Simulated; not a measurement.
Results of a calculation; reference values are marked as such.
Task: The actinium ion Ac3+, [Rn]. Code: a radial shooting solver on a logarithmic mesh with Libxc functionals. Model: non-relativistic Kohn-Sham, PBE, spin-polarised, spherical densities, point nucleus. Every spin shell is full or empty, so the densities are truly spherical. Functionals are evaluated on that one density, not self-consistently. Rank these orbital-free kinetic functionals by their error against the exact value of the orbitals, and give that value: Thomas-Fermi, TF + vW, TF + vW/9, APBEK, revAPBEK, Perdew 92, LKT, PG1, DePristo-Kress, Ernzerhof.

Result: Exact: 23720.0 hartree. From best to worst, with 100 (|E| - |E exact|)/|E exact| (equal figures are ties): APBEK +0.06, DePristo-Kress -0.19, revAPBEK +0.19, Ernzerhof -0.45, Perdew 92 -0.64, TF + vW/9 -0.65, Thomas-Fermi -4.44, PG1 +11.92, LKT +15.30, TF + vW +29.71.

Run time: the run behind this took 0.33 s (wall time) on one thread (processor not recorded).
